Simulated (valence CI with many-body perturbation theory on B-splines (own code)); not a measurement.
# Forbidden lines of Mt36+

Calculated by valence CI with perturbative core correlation (CI+MBPT): five valence electrons over a frozen Dirac-Fock core [Xe] 4f14, a basis of 7 s, 7 p, 8 d, 6 f, 4 g, 1 h functions for each j, with the one-electron correlation potential Σ1, the two-electron term Σ2, the three-electron term Σ3, Breit, model QED; selected CI, second order for the rest (own B-spline code, finite nucleus).

No measured spectrum was set against this ion. As an estimate, large intervals hold to a few tenths of a per cent, small ones and those within an open d or f shell to about a per cent. The list stops below the first excitations out of the core. Only levels of the ground parity were solved; by the run's estimate the other parity begins above the list, which can be wrong where configurations are misplaced.

Lines 51 to 100 of 120 in falling wavelength, among levels below 988280 cm⁻¹, chosen from the decays that carry over 1 % of a level's rate. Wavelengths and rates use the calculated energies. Electric multipoles are in the length gauge, E1 and E2 with the static RPA response of the core. S is in atomic units (e²a₀⁴ for E2 and M2, e²a₀⁶ for E3), for M1 in squared Bohr magnetons. Weak lines are less certain than strong ones. Lines between different terms over intervals too small for the method are left out, as are lines whose strength nearly cancels. The highest levels of a list are the least certain.

Levels are named by their leading jj configuration (3d3/2^4 stands for four electrons in 3d with j = 3/2), which in mixed levels can hold well under half, so a name can repeat and another be missing. Letters in brackets count levels of one name in rising energy.

| λ vac (nm) | Upper | Lower | Type | A (s⁻¹) | S (a.u.) |
| --- | --- | --- | --- | --- | --- |
| 37.67 | (5d3/2^3 5d5/2^2) J=3/2 [a] | (5d3/2^4 5d5/2) J=5/2 | M1 | 3.68e+05 | 2.92e+00 |
| 37.60 | (5d3/2^2 5d5/2^3) J=13/2 | (5d3/2^3 5d5/2^2) J=11/2 | M1 | 5.76e+04 | 1.59e+00 |
| 37.13 | (5d3/2 5d5/2^4) J=9/2 | (5d3/2^2 5d5/2^3) J=9/2 [b] | M1 | 2.27e+05 | 4.31e+00 |
| 37.04 | (5d3/2 5d5/2^4) J=3/2 [a] | (5d3/2^2 5d5/2^3) J=5/2 [b] | M1 | 1.03e+05 | 7.74e-01 |
| 36.99 | (5d3/2^2 5d5/2^3) J=7/2 [b] | (5d3/2^3 5d5/2^2) J=5/2 [b] | M1 | 7.33e+03 | 1.10e-01 |
| 36.90 | (5d3/2^2 5d5/2^3) J=3/2 [a] | (5d3/2^3 5d5/2^2) J=3/2 [a] | M1 | 3.38e+05 | 2.52e+00 |
| 36.81 | (5d3/2 5d5/2^4) J=3/2 [a] | (5d3/2^2 5d5/2^3) J=3/2 [a] | M1 | 3.76e+05 | 2.78e+00 |
| 36.73 | (5d3/2 5d5/2^4) J=5/2 [b] | (5d3/2^2 5d5/2^3) J=3/2 [b] | M1 | 1.25e+05 | 1.38e+00 |
| 36.68 | (5d3/2 5d5/2^4) J=5/2 [b] | (5d3/2^2 5d5/2^3) J=5/2 [c] | M1 | 2.53e+04 | 2.78e-01 |
| 36.67 | (5d3/2^2 5d5/2^3) J=5/2 [b] | (5d3/2^3 5d5/2^2) J=3/2 [a] | M1 | 5.69e+04 | 6.25e-01 |
| 36.62 | (5d3/2^2 5d5/2^3) J=5/2 [c] | (5d3/2^3 5d5/2^2) J=5/2 [b] | M1 | 1.39e+04 | 1.51e-01 |
| 36.57 | (5d3/2^2 5d5/2^3) J=3/2 [b] | (5d3/2^3 5d5/2^2) J=5/2 [b] | M1 | 1.07e+05 | 7.75e-01 |
| 36.41 | (5d3/2^2 5d5/2^3) J=9/2 [b] | (5d3/2^3 5d5/2^2) J=9/2 | M1 | 2.55e+05 | 4.57e+00 |
| 36.32 | (5d3/2 5d5/2^4) J=5/2 [b] | (5d3/2^2 5d5/2^3) J=7/2 [b] | M1 | 9.52e+03 | 1.01e-01 |
| 36.27 | (5d3/2 5d5/2^4) J=11/2 | (5d3/2^2 5d5/2^3) J=13/2 | M1 | 8.05e+04 | 1.71e+00 |
| 36.16 | (5d3/2^2 5d5/2^3) J=5/2 [b] | (5d3/2^3 5d5/2^2) J=7/2 [a] | M1 | 1.33e+05 | 1.40e+00 |
| 35.98 | (5d3/2 5d5/2^4) J=3/2 [a] | (5d3/2^2 5d5/2^3) J=1/2 [a] | M1 | 2.64e+05 | 1.83e+00 |
| 35.88 | (5d3/2^2 5d5/2^3) J=1/2 [b] | (5d3/2^3 5d5/2^2) J=1/2 | M1 | 1.69e+05 | 5.80e-01 |
| 35.86 | (5d3/2^2 5d5/2^3) J=7/2 [b] | (5d3/2^3 5d5/2^2) J=9/2 | M1 | 7.85e+04 | 1.07e+00 |
| 35.74 | (5d3/2^3 5d5/2^2) J=9/2 | (5d3/2^4 5d5/2) J=5/2 | E2 | 5.21e+02 | 2.72e-02 |
| 35.70 | (5d3/2 5d5/2^4) J=7/2 [b] | (5d3/2^2 5d5/2^3) J=5/2 [c] | M1 | 1.21e+05 | 1.64e+00 |
| 35.61 | (5d3/2 5d5/2^4) J=7/2 [a] | (5d3/2^2 5d5/2^3) J=9/2 [a] | M1 | 2.41e+05 | 3.23e+00 |
| 35.56 | (5d3/2^2 5d5/2^3) J=7/2 [a] | (5d3/2^3 5d5/2^2) J=5/2 [a] | M1 | 1.06e+05 | 1.42e+00 |
| 35.52 | (5d3/2^2 5d5/2^3) J=7/2 [c] | (5d3/2^3 5d5/2^2) J=7/2 [b] | M1 | 9.71e+04 | 1.29e+00 |
| 35.02 | (5d3/2^2 5d5/2^3) J=9/2 [b] | (5d3/2^3 5d5/2^2) J=11/2 | M1 | 8.24e+04 | 1.31e+00 |
| 34.78 | (5d3/2 5d5/2^4) J=5/2 [a] | (5d3/2^2 5d5/2^3) J=5/2 [a] | M1 | 8.20e+05 | 7.67e+00 |
| 34.69 | (5d3/2^3 5d5/2^2) J=5/2 [b] | (5d3/2^4 5d5/2) J=5/2 | M1 | 4.73e+03 | 4.39e-02 |
| 34.69 | (5d3/2^3 5d5/2^2) J=5/2 [b] | (5d3/2^4 5d5/2) J=5/2 | E2 | 2.19e+03 | 5.89e-02 |
| 34.68 | (5d3/2 5d5/2^4) J=11/2 | (5d3/2^2 5d5/2^3) J=9/2 [a] | M1 | 1.05e+05 | 1.95e+00 |
| 34.65 | (5d3/2 5d5/2^4) J=7/2 [a] | (5d3/2^2 5d5/2^3) J=7/2 [a] | M1 | 2.08e+05 | 2.56e+00 |
| 34.56 | (5d3/2^2 5d5/2^3) J=3/2 [c] | (5d3/2^3 5d5/2^2) J=3/2 [b] | M1 | 6.27e+04 | 3.84e-01 |
| 34.32 | (5d3/2 5d5/2^4) J=11/2 | (5d3/2^2 5d5/2^3) J=11/2 | M1 | 3.32e+05 | 5.97e+00 |
| 34.29 | (5d3/2^2 5d5/2^3) J=7/2 [c] | (5d3/2^3 5d5/2^2) J=5/2 [b] | M1 | 4.27e+04 | 5.11e-01 |
| 34.15 | (5d3/2^2 5d5/2^3) J=9/2 [b] | (5d3/2^3 5d5/2^2) J=7/2 [a] | M1 | 7.00e+04 | 1.03e+00 |
| 33.80 | (5d3/2 5d5/2^4) J=5/2 [b] | (5d3/2^2 5d5/2^3) J=5/2 [b] | M1 | 1.69e+05 | 1.46e+00 |
| 33.80 | (5d3/2^2 5d5/2^3) J=5/2 [c] | (5d3/2^3 5d5/2^2) J=3/2 [a] | M1 | 7.08e+04 | 6.09e-01 |
| 33.75 | (5d3/2^2 5d5/2^3) J=3/2 [b] | (5d3/2^3 5d5/2^2) J=3/2 [a] | M1 | 4.67e+04 | 2.66e-01 |
| 33.66 | (5d3/2^2 5d5/2^3) J=7/2 [b] | (5d3/2^3 5d5/2^2) J=7/2 [a] | M1 | 5.06e+03 | 5.73e-02 |
| 33.61 | (5d3/2 5d5/2^4) J=5/2 [b] | (5d3/2^2 5d5/2^3) J=3/2 [a] | M1 | 5.76e+04 | 4.87e-01 |
| 33.56 | (5d3/2^3 5d5/2^2) J=1/2 | (5d3/2^4 5d5/2) J=5/2 | E2 | 1.47e+03 | 1.12e-02 |
| 33.52 | (5d3/2^3 5d5/2^2) J=7/2 [b] | (5d3/2^4 5d5/2) J=5/2 | M1 | 6.30e+03 | 7.04e-02 |
| 33.36 | (5d3/2^2 5d5/2^3) J=5/2 [c] | (5d3/2^3 5d5/2^2) J=7/2 [a] | M1 | 1.55e+05 | 1.28e+00 |
| 33.32 | (5d3/2^2 5d5/2^3) J=7/2 [c] | (5d3/2^3 5d5/2^2) J=9/2 | M1 | 9.28e+04 | 1.02e+00 |
| 33.16 | (5d3/2 5d5/2^4) J=9/2 | (5d3/2^2 5d5/2^3) J=9/2 [a] | M1 | 7.10e+03 | 9.60e-02 |
| 33.13 | (5d3/2^2 5d5/2^3) J=5/2 [d] | (5d3/2^3 5d5/2^2) J=3/2 [b] | M1 | 9.93e+04 | 8.03e-01 |
| 33.12 | (5d3/2^2 5d5/2^3) J=9/2 [c] | (5d3/2^3 5d5/2^2) J=7/2 [b] | M1 | 9.97e+04 | 1.34e+00 |
| 32.96 | (5d3/2^2 5d5/2^3) J=3/2 [a] | (5d3/2^3 5d5/2^2) J=5/2 [a] | M1 | 1.87e+05 | 9.92e-01 |
| 32.82 | (5d3/2 5d5/2^4) J=9/2 | (5d3/2^2 5d5/2^3) J=11/2 | M1 | 7.04e+04 | 9.23e-01 |
| 32.78 | (5d3/2^2 5d5/2^3) J=5/2 [b] | (5d3/2^3 5d5/2^2) J=5/2 [a] | M1 | 4.61e+03 | 3.61e-02 |
| 32.32 | (5d3/2 5d5/2^4) J=9/2 | (5d3/2^2 5d5/2^3) J=7/2 [a] | M1 | 1.04e+05 | 1.30e+00 |

Run time: the calculation behind this took 4.6 min on one thread of Arm Neoverse V2. The host was shared, so the time is rough.
